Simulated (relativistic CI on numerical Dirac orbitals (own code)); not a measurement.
Calculated levels, At LXII

Method of calculation: Dirac-Coulomb-Breit CI, KLI orbitals optimised for each configuration, model QED, unscaled Slater integrals (own radial code, finite nucleus).

Configurations in the expansion (outside the closed core [Ne]): 3s2.3p6.3d6, 3s2.3p5.3d7, 3s2.3p4.3d8, 3s.3p6.3d7, 3p6.3d8, 3s.3p5.3d8, 3s2.3p6.3d5.4s, 3s2.3p6.3d5.4p, 3s2.3p4.3d7.4s, 3s2.3p6.3d5.4d, 3s2.3p4.3d7.4p, 3s2.3p5.3d6.4s, 3s2.3p6.3d5.4f, 3s2.3p4.3d7.4d, 3s.3p5.3d7.4s, 3s2.3p5.3d6.4p, 3s2.3p5.3d6.4d, 3s2.3p6.3d4.4s2, 3s.3p6.3d6.4s, 3p6.3d7.4s, 3s2.3p6.3d5.5s, 3p6.3d7.4p, 3p6.3d7.4d, 3s.3p6.3d5.4s2. Levels of other configurations are missing.

The lowest level is 3s2.3p6.3d6 3F_4, with 42 % of that term; Hund's rules for 3s2.3p6.3d6 give 5D with J = 4, of which the calculation keeps J, while another term leads.

```csv
No.,Configuration,Term,J,E (10³ cm⁻¹),%,Landé g,Lifetime (s),jj configuration (%)
1,3s2.3p6.3d6,3F,4,0.0,42,1.214,,3d5/2^2 (99)
2,3s2.3p6.3d6,3P,2,79.9,37,1.233,2.33e+01,3d5/2^2 (99)
3,3s2.3p6.3d6,3P,0,269.9,57,,8.20e-02,3d5/2^2 (97)
4,3s2.3p6.3d6,5D,3,1029.8,56,1.309,3.67e-08,3d3/2^3 3d5/2^3 (99)
5,3s2.3p6.3d6,5D,4,1035.0,46,1.178,4.24e-08,3d3/2^3 3d5/2^3 (99)
6,3s2.3p6.3d6,5D,1,1078.8,42,1.230,3.22e-08,3d3/2^3 3d5/2^3 (99)
7,3s2.3p6.3d6,3H,6,1108.4,64,1.091,1.55e-03,3d3/2^3 3d5/2^3 (100)
8,3s2.3p6.3d6,3G,5,1110.8,62,1.121,1.98e-07,3d3/2^3 3d5/2^3 (100)
9,3s2.3p6.3d6,3F,2,1182.9,46,0.995,6.67e-08,3d3/2^3 3d5/2^3 (99)
10,3s2.3p6.3d6,3D,3,1198.1,34,1.064,1.14e-07,3d3/2^3 3d5/2^3 (99)
11,3s2.3p6.3d6,3P,0,1282.8,58,,7.86e-06,3d3/2^3 3d5/2^3 (96)
12,3s2.3p6.3d6,1G,4,1336.7,48,1.046,3.56e-06,3d3/2^3 3d5/2^3 (99)
13,3s2.3p6.3d6,3P,1,1349.1,72,1.251,8.61e-08,3d3/2^3 3d5/2^3 (99)
14,3s2.3p6.3d6,3D,2,1352.5,27,1.109,5.01e-07,3d3/2^3 3d5/2^3 (97)
15,3s2.3p6.3d6,3F,3,1358.0,58,1.050,1.70e-07,3d3/2^3 3d5/2^3 (100)
16,3s2.3p6.3d6,5D,2,2107.2,66,1.415,1.82e-08,3d3/2^2 3d5/2^4 (99)
17,3s2.3p6.3d6,5D,0,2133.1,66,,1.63e-08,3d3/2^2 3d5/2^4 (99)
18,3s2.3p6.3d6,3H,4,2160.0,42,1.097,2.36e-08,3d3/2^2 3d5/2^4 (99)
19,3s2.3p6.3d6,5D,3,2191.5,36,1.198,2.48e-08,3d3/2^2 3d5/2^4 (98)
20,3s2.3p6.3d6,3H,5,2201.4,62,1.080,3.96e-08,3d3/2^2 3d5/2^4 (100)
21,3s2.3p6.3d6,1I,6,2229.5,64,1.044,7.04e-08,3d3/2^2 3d5/2^4 (100)
22,3s2.3p6.3d6,3F,3,2273.4,42,0.976,3.57e-08,3d3/2^2 3d5/2^4 (99)
23,3s2.3p6.3d6,3D,1,2289.4,51,0.972,2.92e-08,3d3/2^2 3d5/2^4 (98)
24,3s2.3p6.3d6,1G,4,2305.8,48,1.033,5.01e-08,3d3/2^2 3d5/2^4 (99)
25,3s2.3p6.3d6,3F,2,2323.2,35,1.043,4.32e-08,3d3/2^2 3d5/2^4 (99)
26,3s2.3p6.3d6,3F,2,2439.6,64,0.889,2.80e-08,3d3/2^2 3d5/2^4 (99)
27,3s2.3p6.3d6,3F,4,2488.9,62,1.147,4.58e-08,3d3/2^2 3d5/2^4 (99)
28,3s2.3p6.3d6,1D,2,2656.0,74,1.028,5.22e-08,3d3/2^2 3d5/2^4 (98)
29,3s2.3p6.3d6,1S,0,2836.2,78,,3.98e-08,3d3/2^2 3d5/2^4 (98)
30,3s2.3p6.3d6,3P,1,3247.6,57,1.486,1.19e-08,3d3/2 3d5/2^5 (100)
31,3s2.3p6.3d6,1G,4,3362.4,34,1.024,1.79e-08,3d3/2 3d5/2^5 (99)
32,3s2.3p6.3d6,3P,2,3423.8,28,1.162,1.84e-08,3d3/2 3d5/2^5 (99)
33,3s2.3p6.3d6,3F,3,3447.4,36,1.057,1.92e-08,3d3/2 3d5/2^5 (99)
34,3s2.3p5.3d7,5G°,6,4173.0,60,1.243,2.37e-11,3p3/2^3 3d5/2^3 (98)
35,3s2.3p5.3d7,3G°,5,4277.0,46,1.217,1.90e-12,3p3/2^3 3d5/2^3 (99)
36,3s2.3p5.3d7,3P°,0,4281.9,59,,2.23e-11,3p3/2^3 3d5/2^3 (99)
37,3s2.3p5.3d7,3D°,3,4293.4,52,1.233,4.12e-12,3p3/2^3 3d5/2^3 (99)
38,3s2.3p5.3d7,3P°,2,4428.2,34,1.246,5.21e-12,3p3/2^3 3d5/2^3 (98)
39,3s2.3p5.3d7,3F°,4,4431.7,55,1.254,1.71e-11,3p3/2^3 3d5/2^3 (97)
40,3s2.3p6.3d6,3P,0,4449.8,62,,9.93e-09,3d5/2^6 (99)
41,3s2.3p5.3d7,3P°,2,4554.9,35,1.215,6.33e-13,3p3/2^3 3d5/2^3 (98)
42,3s2.3p5.3d7,3F°,4,4615.5,41,1.203,3.63e-13,3p3/2^3 3d5/2^3 (98)
43,3s2.3p5.3d7,3D°,3,4621.9,50,1.205,1.05e-12,3p3/2^3 3d5/2^3 (98)
44,3s2.3p5.3d7,3D°,3,4736.8,39,1.267,2.70e-13,3p3/2^3 3d5/2^3 (97)
45,3s2.3p5.3d7,1P°,1,4747.0,29,1.189,6.00e-13,3p3/2^3 3d5/2^3 (98)
46,3s2.3p5.3d7,3P°,1,4863.3,34,1.170,2.72e-13,3p3/2^3 3d5/2^3 (95)
47,3s2.3p5.3d7,5G°,5,5269.3,61,1.230,5.63e-12,3p3/2^3 3d3/2^3 3d5/2^4 (99)
48,3s2.3p5.3d7,3H°,6,5318.0,41,1.165,6.07e-12,3p3/2^3 3d3/2^3 3d5/2^4 (98)
49,3s2.3p5.3d7,5F°,4,5362.7,30,1.231,2.51e-12,3p3/2^3 3d3/2^3 3d5/2^4 (99)
50,3s2.3p5.3d7,5D°,3,5405.2,20,1.147,2.33e-12,3p3/2^3 3d3/2^3 3d5/2^4 (99)
51,3s2.3p5.3d7,3D°,2,5405.6,40,1.273,1.66e-12,3p3/2^3 3d3/2^3 3d5/2^4 (99)
52,3s2.3p5.3d7,5D°,4,5435.1,41,1.244,2.16e-12,3p3/2^3 3d3/2^3 3d5/2^4 (99)
53,3s2.3p5.3d7,3P°,1,5441.6,57,1.528,1.62e-12,3p3/2^3 3d3/2^3 3d5/2^4 (99)
54,3s2.3p5.3d7,3I°,7,5457.5,100,1.127,6.96e-12,3p3/2^3 3d3/2^3 3d5/2^4 (100)
55,3s2.3p5.3d7,5S°,2,5489.2,25,1.276,1.86e-12,3p3/2^3 3d3/2^3 3d5/2^4 (99)
56,3s2.3p5.3d7,3F°,4,5520.7,31,1.166,6.94e-13,3p3/2^3 3d3/2^3 3d5/2^4 (98)
57,3s2.3p5.3d7,3H°,5,5527.5,43,1.123,8.14e-13,3p3/2^3 3d3/2^3 3d5/2^4 (99)
58,3s2.3p5.3d7,5D°,3,5550.8,24,1.344,5.17e-13,3p3/2^3 3d3/2^3 3d5/2^4 (98)
59,3s2.3p5.3d7,3D°,3,5559.6,36,1.105,1.39e-12,3p3/2^3 3d3/2^3 3d5/2^4 (98)
60,3s2.3p5.3d7,3G°,5,5573.6,47,1.098,1.66e-12,3p3/2^3 3d3/2^3 3d5/2^4 (99)
61,3s2.3p5.3d7,1G°,4,5584.2,45,1.068,1.82e-12,3p3/2^3 3d3/2^3 3d5/2^4 (98)
62,3s2.3p5.3d7,3H°,6,5606.9,63,1.101,5.60e-13,3p3/2^3 3d3/2^3 3d5/2^4 (99)
63,3s2.3p5.3d7,3F°,2,5643.7,39,0.982,4.86e-13,3p3/2^3 3d3/2^3 3d5/2^4 (98)
64,3s2.3p5.3d7,3D°,1,5657.1,52,0.743,5.05e-13,3p3/2^3 3d3/2^3 3d5/2^4 (96)
65,3s2.3p5.3d7,3D°,2,5735.4,45,1.081,9.27e-13,3p3/2^3 3d3/2^3 3d5/2^4 (98)
66,3s2.3p5.3d7,3P°,0,5747.1,53,,2.91e-13,3p3/2^3 3d3/2^3 3d5/2^4 (96)
67,3s2.3p5.3d7,3G°,3,5770.3,28,1.100,3.99e-13,3p3/2^3 3d3/2^3 3d5/2^4 (97)
68,3s2.3p5.3d7,5D°,2,5775.7,26,1.325,3.09e-13,3p3/2^3 3d3/2^3 3d5/2^4 (97)
69,3s2.3p5.3d7,3F°,3,5803.7,36,1.148,3.04e-13,3p3/2^3 3d3/2^3 3d5/2^4 (96)
70,3s2.3p5.3d7,3G°,5,5826.9,44,1.092,2.78e-13,3p3/2^3 3d3/2^3 3d5/2^4 (98)
```

Energies count from the lowest computed level; ° marks odd parity; lifetimes are radiative, by E1, M1, E2, M2 decay to levels of this space only. Filled j subshells are mostly left out of the jj labels.

The mean weight of the leading LS term, summed over parents, in these 70 levels is 47 %, and that of the leading jj configuration (from the same eigenvectors) 98 %, so jj coupling describes them better and the LS labels are nominal.

At this charge energies of transitions that change n are usually good to better than 1 %, and those within a shell (Δn = 0) to a few per cent.

LS names give the leading component of a level, which can be under half, so a name can repeat, a term be missing and a line seem to break the LS rules.

Run time: the calculation behind this took 26 s of wall time on one thread (processor not recorded).
